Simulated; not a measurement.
Results of a calculation; reference values are marked as such.
Ionisation ladder of zirconium, from Zr I to Zr XXII. Each ion is in the ground configuration listed by NIST, and IE = E(next ion) - E(this ion). Level of theory: Dirac Kohn-Sham, exchange-only PBE, spin-unpolarised, spherical densities, finite nucleus; open shells fill j = l - 1/2 first; Fermi nuclear charge, rms radius 4.2694 fm (a radial shooting solver on a logarithmic mesh with Libxc functionals).

| species | configuration | E (hartree) | IE, Delta-SCF (eV) | -e(HOMO) (eV) | HOMO | <r> HOMO (bohr) | IE, NIST (eV) | kind | error (eV) |
|---|---|---|---|---|---|---|---|---|---|
| Zr I | [Kr] 4d2 5s2 | -3596.95681 | 6.495 | 2.845 | 4d3/2 | 2.34 | 6.634 | exp. | -0.139 |
| Zr II | [Kr] 4d2 5s1 | -3596.71813 | 12.460 | 9.140 | 4d3/2 | 2.17 | 13.130 | exp. | -0.670 |
| Zr III | [Kr] 4d2 | -3596.26025 | 21.753 | 16.475 | 4d3/2 | 2.05 | 23.170 | semi-emp. | -1.417 |
| Zr IV | [Kr] 4d1 | -3595.46084 | 33.283 | 27.290 | 4d3/2 | 1.86 | 34.418 | exp. | -1.135 |
| Zr V | [Kr] | -3594.23771 | 78.926 | 70.809 | 4p3/2 | 1.33 | 80.35 | semi-emp. | -1.422 |
| Zr VI | [Ar] 3d10 4s2 4p5 | -3591.33722 | 95.617 | 87.161 | 4p3/2 | 1.29 | 96.38 | semi-emp. | -0.763 |
| Zr VII | [Ar] 3d10 4s2 4p4 | -3587.82335 | 112.95 | 104.18 | 4p3/2 | 1.26 | 112 | theory | +0.9 |
| Zr VIII | [Ar] 3d10 4s2 4p3 | -3583.67267 | 130.85 | 121.81 | 4p3/2 | 1.23 | 133.7 | semi-emp. | -2.8 |
| Zr IX | [Ar] 3d10 4s2 4p2 | -3578.86391 | 151.91 | 142.46 | 4p1/2 | 1.18 | 153 | theory | -1.1 |
| Zr X | [Ar] 3d10 4s2 4p1 | -3573.28146 | 171.13 | 161.44 | 4p1/2 | 1.16 | 172.02 | semi-emp. | -0.9 |
| Zr XI | [Ar] 3d10 4s2 | -3566.99271 | 215.86 | 205.43 | 4s1/2 | 1.08 | 214.9 | semi-emp. | +1.0 |
| Zr XII | [Ar] 3d10 4s1 | -3559.05987 | 237.12 | 226.39 | 4s1/2 | 1.06 | 236.25 | exp. | +0.9 |
| Zr XIII | [Ar] 3d10 | -3550.34575 | 425.11 | 401.65 | 3d5/2 | 0.442 | 426 | theory | -0.9 |
| Zr XIV | [Ar] 3d9 | -3534.72324 | 473.19 | 448.86 | 3d5/2 | 0.432 | 470 | theory | +3.2 |
| Zr XV | [Ar] 3d8 | -3517.33379 | 522.98 | 497.80 | 3d5/2 | 0.423 | 520 | theory | +3.0 |
| Zr XVI | [Ar] 3d7 | -3498.11463 | 574.44 | 548.43 | 3d5/2 | 0.414 | 573 | theory | +1.4 |
| Zr XVII | [Ar] 3d6 | -3477.00435 | 627.54 | 600.72 | 3d5/2 | 0.406 | 622 | theory | +5.5 |
| Zr XVIII | [Ar] 3d5 | -3453.94278 | 682.24 | 654.62 | 3d5/2 | 0.398 | 690 | theory | -7.8 |
| Zr XIX | [Ar] 3d4 | -3428.87098 | 742.05 | 713.51 | 3d3/2 | 0.388 | 745 | theory | -2.9 |
| Zr XX | [Ar] 3d3 | -3401.60107 | 800.17 | 770.85 | 3d3/2 | 0.381 | 803 | theory | -2.8 |
| Zr XXI | [Ar] 3d2 | -3372.19536 | 859.81 | 829.74 | 3d3/2 | 0.375 | 863 | theory | -3.2 |
| Zr XXII | [Ar] 3d1 | -3340.59802 | 920.93 | 890.12 | 3d3/2 | 0.368 | 922 | theory | -1.1 |

Reference values: NIST Atomic Spectra Database (exp. = measured, semi-emp. = semi-empirical, theory = theoretical value adopted there). Errors are taken from the NIST values before rounding. The ionisation energy per charge of the ion left behind rises most, in proportion, at Zr V ([Kr]), from 8.321 to 15.785 eV. Against the entries that are not theoretical the mean signed error is -2.1 % and the largest -6.1 %. Spin polarisation and multiplet splitting are left out, so open shells lie too high by an amount that depends on their filling.

Beside tabulated values, note that spin-unpolarised runs miss the spin-polarisation part of the exchange energy of open shells.

Cost: 23 timed runs behind this took 0.06 to 0.13 s of wall time each (median 0.09 s), on one thread (processor not recorded).
